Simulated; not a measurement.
Program: an electronic-structure code. Geometries: PBE0-D4/def2-TZVP. ΔE: electronic, gas phase. CCSD(T)/CBS is the MP2 limit (def2-TZVPP, def2-QZVPP) plus CCSD(T) − MP2 in def2-TZVPP, frozen cores. This one scheme is used for every species. Functionals use def2-TZVPP. One conformer a species, not always the lowest.

Reaction (ligand exchange at a B–C bond): `N[SiH2]CBS` + H–F → `FBS` + `C[SiH2]N`

Is it downhill or uphill in electronic energy at CCSD(T)/CBS, and by how much? (Estimate.)

The program gave: Downhill: ΔE = -23.6 kcal/mol.

What do these levels give: PBE0-D4, ωB97M-V, HF/def2-TZVPP, SCS-MP2/def2-TZVPP, MP2/def2-QZVPP, CCSD/CBS(def2)? (An estimate is asked.)

Computed: PBE0-D4 -23.4, ωB97M-V -25.6, HF/def2-TZVPP -32.6, SCS-MP2/def2-TZVPP -25.5, MP2/def2-QZVPP -22.8, CCSD/CBS(def2) -24.7 kcal/mol.

Largest T1 diagnostic among the species: 0.014.

The D4 term adds +3.8 kcal/mol with B3LYP and +2.1 kcal/mol with PBE0; it sums over pairs of atoms, weighted by their polarisabilities, and B3LYP, whose exchange is more repulsive, gets the larger term. In def2-TZVPP, CCSD(T) changes the Hartree–Fock value by +8.0 kcal/mol (the triples alone add +1.1 kcal/mol) and MP2 changes it by +9.3 kcal/mol.

B3LYP here is the variant with VWN-RPA as its local correlation; programs differ in this.

Wall times of runs on species here (2 to 13 atoms): PBE0-D4/def2-TZVPP single point (4 runs), 0.15 to 2.5 s each on 2 to 4 threads; CCSD(T)/def2-QZVPP single point (2 runs), 0.75 s to 3.1 min each on 2 threads. The processor was AMD EPYC 9R45 (where recorded). Some hosts were shared, so the times are rough. The program was a development build.
